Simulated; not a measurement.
```yaml
crystal:
  periodic: [false, false, false]
  atoms:
    - {symbol: B, position_ang: [1.264027, 1.095030, -1.570109]}
    - {symbol: C, position_ang: [0.422841, -0.152427, -0.380713]}
    - {symbol: O, position_ang: [0.448723, -0.792678, -1.819662]}
    - {symbol: N, position_ang: [-0.035560, -0.846081, 1.025572]}
    - {symbol: C, position_ang: [-1.338660, -0.870711, 1.899185]}
    - {symbol: H, position_ang: [0.410730, 2.183421, -2.136754]}
    - {symbol: H, position_ang: [2.754881, 1.108792, -1.639729]}
    - {symbol: H, position_ang: [-2.493178, -0.256996, 1.510861]}
    - {symbol: H, position_ang: [-1.323303, -1.526098, 3.089975]}
basis:
  gaussian: {orbitals: def2-mTZVPP}
hamiltonian: {xc: {name: HF}}
correlation: {method: mp2, frozen_orbitals: {B: 9}}
accuracy: high
```

```sh
$ dft run in.yaml --threads 2 --pin off --events-out ev --progress --plain --max-ram 4352MiB
```

It prints (some lines left out):

```
Functional definition: HF
Error: "frozen_orbitals" has no count for C
```

(1) What is wrong with this run?

Answers

(1) Frozen orbitals are typed for one element alone, and the program wants a count for each. The input was rejected before any iteration.
